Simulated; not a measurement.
**Ligand exchange through a proton shuttle**

Start structure (CH₁₁BN₂, singlet), relaxed at PBE0-D4/def2-TZVP:

```tsv
atom	x (Å)	y (Å)	z (Å)
B1	-1.0651	0.0294	-0.6801
C2	-0.0567	-1.0137	-1.3792
H3	-1.9309	0.4482	-1.4275
H4	-1.5549	-0.3803	0.3653
H5	0.4414	1.0647	0.5357
N6	-0.1980	1.3377	-0.2299
H7	0.2743	-0.7314	1.7414
N8	1.0540	-0.1151	1.9532
H9	-0.5971	-1.9133	-1.6894
H10	0.4123	-0.6127	-2.2880
H11	0.7596	-1.3547	-0.7278
H12	0.3426	1.7046	-1.0065
H13	-0.8042	2.0779	0.1056
H14	1.9047	-0.6378	1.7845
H15	1.0182	0.0964	2.9426
```

The step: CH₅B ([BH2][CH3]) + NH₃ + NH₃ → BNH₄ ([BH2][NH2]) + CH₄ + NH₃; bonds formed: C2–H7, H5–N8; dative contacts that become bonds: B1–N6; bonds broken: B1–C2, H5–N6, H7–N8. Program: an electronic-structure code. Basis: def2-TZVPP and def2-QZVPP. Cores are frozen in the correlated methods. Extrapolation: Hartree–Fock as exp(−7.88 √X), correlation as X^−2.97. Energies below are by CCSD(T) at an estimated basis limit (MP2 extrapolated from triple and quadruple zeta, plus CCSD(T) − MP2 in triple zeta).

What are the electronic barrier and the energy of the step, from the start structure to the end structure? (Judge from chemistry; the value comes from the calculation.)

Computed: Barrier 48.47 kcal/mol; step energy -6.10 kcal/mol (downhill); reverse barrier, their difference, 54.57 kcal/mol. Barrier and step energy count from the start structure, the reverse barrier from the end structure.

The saddle point: One imaginary mode of 1179i cm⁻¹.
```csv
pair,start (Å),saddle (Å),end (Å)
B1–N6,1.63,1.53,1.38
C2–H7,3.15,1.37,1.09
H5–N8,1.94,1.04,1.01
B1–C2,1.61,1.85,4.11
H5–N6,1.03,1.88,3.51
H7–N8,1.02,1.38,3.33
```

Zero-point energy (harmonic, PBE0-D4): ZPE is 85.42 kcal/mol at the start and 81.82 kcal/mol at the saddle, so the barrier goes from 48.47 to 44.87 kcal/mol.

First-order rate constant out of the start structure at 898 K by transition-state theory, with harmonic vibrational free energies alone and no tunnelling: ΔA‡ = 50.84 kcal/mol, so k = (kB T/h) exp(−ΔA‡/kB T) ≈ 10^1 s⁻¹ (an order of magnitude at best: rotation, the number of equivalent paths and anharmonicity are left out).

The T1 diagnostic stays at or below 0.011. The end structure is not quite a true minimum (one mode of 36i cm⁻¹).

The step is the kind of exchange with an N–H group that builds nitride films in atomic layer and chemical vapour deposition.

Labels in which every atom is bracketed show which atoms are joined, not bond orders.

For scale, one of the runs: CCSD(T)/def2-TZVPP, 278 basis functions, launched by `dft run in.yaml --threads 8 --pin off --events-out ev --progress --plain --max-ram 19148MiB`. The run took 60 s on 8 CPU threads of an Intel Xeon Platinum 8488C (shared host), with 8.2 GiB of host memory at its peak.
